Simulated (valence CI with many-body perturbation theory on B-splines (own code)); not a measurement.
# E1 transitions of Ra⁵⁵⁺

Calculated by configuration interaction combined with many-body perturbation theory (CI+MBPT): five valence electrons over a frozen Dirac-Fock core [Ar] 3d10, a basis of 9 s, 9 p, 8 d, 6 f, 3 g, 1 h functions for each j, with the one-electron correlation potential Σ1 (screened to all orders), the two-electron term Σ2, the three-electron term Σ3, Breit, model QED; selected single and double excitations, second order for the rest (own B-spline code, finite nucleus).

The last digits are not significant, and no measured levels were compared; by estimate large intervals hold to a few tenths of a per cent, small ones and those within an open d or f shell to about a per cent. Among the levels kept, up to 350 cm⁻¹ of a level comes from second order outside the variational space, and about a tenth of that is noise between levels of different J, which matters for small intervals.

Lines 151 to 199 of 199 in falling wavelength, among levels below 50.409 Ry, chosen from the strongest by gf and those to the six lowest levels. Wavelengths and rates use the calculated energies. Electric multipoles are in the length gauge, E1 and E2 with the static RPA response of the core. Weak lines are less certain than strong ones. Lines between different terms over intervals too small for the method are left out, as are lines whose strength nearly cancels. The highest levels of a list are the least certain.

Levels are named by their leading jj configuration (3d3/2^4 stands for four electrons in 3d with j = 3/2), which in mixed levels can hold well under half, so a name can repeat and another be missing. Letters in brackets count levels of one name in rising energy.

| λ vac (Å) | Upper | Lower | A (s⁻¹) | log gf | Branch % |
| --- | --- | --- | --- | --- | --- |
| 33.64 | (4s 4p1/2^2 4p3/2 4d3/2) J=5/2 [a] | (4s^2 4p1/2^2 4d3/2) J=3/2 | 9.71e+09 | -2.00 | 12.6 |
| 33.57 | (4s 4p1/2^2 4p3/2 4d3/2) J=3/2 [a] | (4s^2 4p1/2^2 4d3/2) J=3/2 | 5.60e+10 | -1.42 | 36.1 |
| 33.54 | (4s 4p1/2^2 4p3/2 4d3/2) J=1/2 [a] | (4s^2 4p1/2^2 4d3/2) J=3/2 | 2.13e+09 | -3.14 | 3.3 |
| 33.51 | (4s 4p1/2^2 4p3/2 4d5/2) J=5/2 [a] | (4s^2 4p1/2^2 4d5/2) J=5/2 | 3.07e+11 | -0.51 | 41.7 |
| 33.37 | (4s 4p1/2 4p3/2^3) J=3/2 [a] | (4s^2 4p1/2 4p3/2^2) J=5/2 | 6.22e+10 | -1.38 | 3.8 |
| 33.36 | (4s 4p1/2^2 4p3/2^2) J=5/2 | (4s^2 4p1/2^2 4p3/2) J=3/2 | 4.72e+11 | -0.33 | 92.2 |
| 32.90 | (4s 4p1/2^2 4p3/2 4d5/2) J=7/2 [a] | (4s^2 4p1/2^2 4d5/2) J=5/2 | 8.72e+10 | -0.95 | 11.9 |
| 32.83 | (4s 4p1/2^2 4p3/2 4d5/2) J=3/2 [a] | (4s^2 4p1/2^2 4d5/2) J=5/2 | 1.92e+11 | -0.91 | 32.6 |
| 32.76 | (4s 4p1/2 4p3/2^3) J=3/2 [a] | (4s^2 4p1/2 4p3/2^2) J=3/2 | 1.54e+12 | 0.00 | 94.0 |
| 32.40 | (4s 4p1/2 4p3/2^3) J=5/2 | (4s^2 4p1/2 4p3/2^2) J=5/2 | 1.61e+12 | 0.18 | 96.3 |
| 32.26 | (4s^2 4p1/2 4d3/2^2) J=5/2 | (4s^2 4p1/2^2 4d5/2) J=5/2 | 3.59e+06 | -5.47 | 0.0 |
| 32.15 | (4s 4p1/2^2 4p3/2 4d5/2) J=7/2 [b] | (4s^2 4p1/2^2 4d5/2) J=5/2 | 1.35e+12 | 0.22 | 72.0 |
| 32.04 | (4s 4p1/2^2 4p3/2 4d3/2) J=3/2 [b] | (4s^2 4p1/2^2 4d3/2) J=3/2 | 1.02e+12 | -0.20 | 89.4 |
| 31.99 | (4s 4p1/2 4p3/2^3) J=1/2 | (4s^2 4p1/2 4p3/2^2) J=1/2 | 1.60e+12 | -0.31 | 42.8 |
| 31.88 | (4s 4p1/2 4p3/2^3) J=3/2 [b] | (4s^2 4p1/2 4p3/2^2) J=1/2 | 8.19e+11 | -0.30 | 22.3 |
| 31.82 | (4s 4p1/2 4p3/2^3) J=5/2 | (4s^2 4p1/2 4p3/2^2) J=3/2 | 3.14e+10 | -1.54 | 1.9 |
| 31.69 | (4s 4p1/2^2 4p3/2^2) J=1/2 | (4s^2 4p1/2^2 4p3/2) J=3/2 | 1.06e+12 | -0.49 | 95.2 |
| 31.53 | (4s 4p1/2^2 4p3/2^2) J=3/2 | (4s^2 4p1/2^2 4p3/2) J=3/2 | 2.02e+12 | 0.08 | 96.0 |
| 31.40 | (4s 4p1/2^2 4p3/2 4d5/2) J=3/2 [b] | (4s^2 4p1/2^2 4d5/2) J=5/2 | 1.26e+12 | -0.13 | 65.2 |
| 31.37 | (4s 4p1/2^2 4p3/2 4d3/2) J=1/2 [b] | (4s^2 4p1/2^2 4d3/2) J=3/2 | 1.79e+12 | -0.28 | 93.4 |
| 31.37 | (4s 4p1/2^2 4p3/2 4d3/2) J=5/2 [b] | (4s^2 4p1/2^2 4d3/2) J=3/2 | 2.35e+12 | 0.32 | 96.0 |
| 31.17 | (4s 4p1/2 4p3/2^3) J=3/2 [b] | (4s^2 4p1/2 4p3/2^2) J=5/2 | 2.80e+12 | 0.21 | 76.4 |
| 31.16 | (4s 4p1/2^2 4p3/2 4d5/2) J=5/2 [b] | (4s^2 4p1/2^2 4d5/2) J=5/2 | 1.11e+12 | -0.01 | 49.4 |
| 30.74 | (4s 4p1/2 4p3/2^3) J=1/2 | (4s^2 4p1/2 4p3/2^2) J=3/2 | 2.08e+12 | -0.23 | 55.7 |
| 30.64 | (4s 4p1/2 4p3/2^3) J=3/2 [b] | (4s^2 4p1/2 4p3/2^2) J=3/2 | 1.08e+10 | -2.22 | 0.3 |
| 30.05 | (4s^2 4p1/2 4d3/2^2) J=3/2 | (4s^2 4p1/2^2 4d5/2) J=5/2 | 8.56e+09 | -2.33 | 0.1 |
| 28.87 | (4s 4p1/2^2 4p3/2 4d5/2) J=5/2 [a] | (4s^2 4p1/2^2 4d3/2) J=3/2 | 9.48e+08 | -3.15 | 0.1 |
| 28.36 | (4s 4p1/2^2 4p3/2 4d5/2) J=3/2 [a] | (4s^2 4p1/2^2 4d3/2) J=3/2 | 1.22e+10 | -2.23 | 2.1 |
| 28.28 | (4s^2 4p1/2 4p3/2 4d3/2) J=5/2 [a] | (4s^2 4p1/2^2 4p3/2) J=3/2 | 4.80e+09 | -2.46 | 20.2 |
| 28.21 | (4s^2 4p1/2 4p3/2 4d3/2) J=3/2 [a] | (4s^2 4p1/2^2 4p3/2) J=3/2 | 2.01e+11 | -1.02 | 83.0 |
| 28.21 | (4s^2 4p1/2 4p3/2 4d3/2) J=1/2 [a] | (4s^2 4p1/2^2 4p3/2) J=3/2 | 2.98e+09 | -3.15 | 12.0 |
| 27.94 | (4s^2 4p1/2 4d3/2^2) J=5/2 | (4s^2 4p1/2^2 4d3/2) J=3/2 | 1.86e+12 | 0.12 | 97.0 |
| 27.49 | (4s 4p1/2^2 4p3/2 4d5/2) J=1/2 | (4s^2 4p1/2^2 4d3/2) J=3/2 | 8.57e+09 | -2.71 | 1.1 |
| 27.29 | (4s 4p1/2^2 4p3/2 4d5/2) J=3/2 [b] | (4s^2 4p1/2^2 4d3/2) J=3/2 | 1.39e+09 | -3.21 | 0.1 |
| 27.10 | (4s 4p1/2^2 4p3/2 4d5/2) J=5/2 [b] | (4s^2 4p1/2^2 4d3/2) J=3/2 | 6.44e+09 | -2.37 | 0.3 |
| 26.69 | (4s^2 4p1/2 4p3/2 4d3/2) J=5/2 [b] | (4s^2 4p1/2^2 4p3/2) J=3/2 | 4.90e+12 | 0.50 | 99.9 |
| 26.57 | (4s^2 4p1/2 4d3/2^2) J=1/2 | (4s^2 4p1/2^2 4d3/2) J=3/2 | 4.39e+12 | -0.03 | 98.4 |
| 26.55 | (4s^2 4p1/2 4p3/2 4d3/2) J=3/2 [b] | (4s^2 4p1/2^2 4p3/2) J=3/2 | 6.67e+12 | 0.45 | 99.9 |
| 26.49 | (4s^2 4p1/2 4p3/2 4d3/2) J=1/2 [b] | (4s^2 4p1/2^2 4p3/2) J=3/2 | 5.39e+12 | 0.05 | 99.5 |
| 26.26 | (4s^2 4p1/2 4d3/2^2) J=3/2 | (4s^2 4p1/2^2 4d3/2) J=3/2 | 8.36e+12 | 0.54 | 99.3 |
| 24.95 | (4s^2 4p1/2 4p3/2 4d5/2) J=3/2 [a] | (4s^2 4p1/2^2 4p3/2) J=3/2 | 2.61e+08 | -4.01 | 0.1 |
| 24.82 | (4s^2 4p1/2 4p3/2 4d5/2) J=5/2 [a] | (4s^2 4p1/2^2 4p3/2) J=3/2 | 3.15e+10 | -1.76 | 8.4 |
| 24.17 | (4s^2 4p1/2 4p3/2 4d5/2) J=5/2 [b] | (4s^2 4p1/2^2 4p3/2) J=3/2 | 3.13e+10 | -1.78 | 2.1 |
| 23.95 | (4s^2 4p1/2 4p3/2 4d5/2) J=3/2 [b] | (4s^2 4p1/2^2 4p3/2) J=3/2 | 3.60e+10 | -1.91 | 4.9 |
| 23.87 | (4s^2 4p1/2 4p3/2 4d5/2) J=1/2 | (4s^2 4p1/2^2 4p3/2) J=3/2 | 2.24e+10 | -2.42 | 2.4 |
| 20.22 | (4s 4p1/2 4p3/2^3) J=3/2 [a] | (4s^2 4p1/2^2 4p3/2) J=3/2 | 7.08e+08 | -3.76 | 0.0 |
| 19.86 | (4s 4p1/2 4p3/2^3) J=5/2 | (4s^2 4p1/2^2 4p3/2) J=3/2 | 3.57e+09 | -2.90 | 0.2 |
| 19.43 | (4s 4p1/2 4p3/2^3) J=1/2 | (4s^2 4p1/2^2 4p3/2) J=3/2 | 3.84e+09 | -3.36 | 0.1 |
| 19.39 | (4s 4p1/2 4p3/2^3) J=3/2 [b] | (4s^2 4p1/2^2 4p3/2) J=3/2 | 9.97e+08 | -3.65 | 0.0 |

How does gf follow from A for the line at 33.54 Å?

gf = 1.4992 × (2J+1)_upper × A / σ², with σ = 2981525 cm⁻¹ and 2J+1 = 2: gf = 0.000719.

The run behind this took 3.7 min on one thread of Arm Neoverse V1. The host was shared with other jobs.
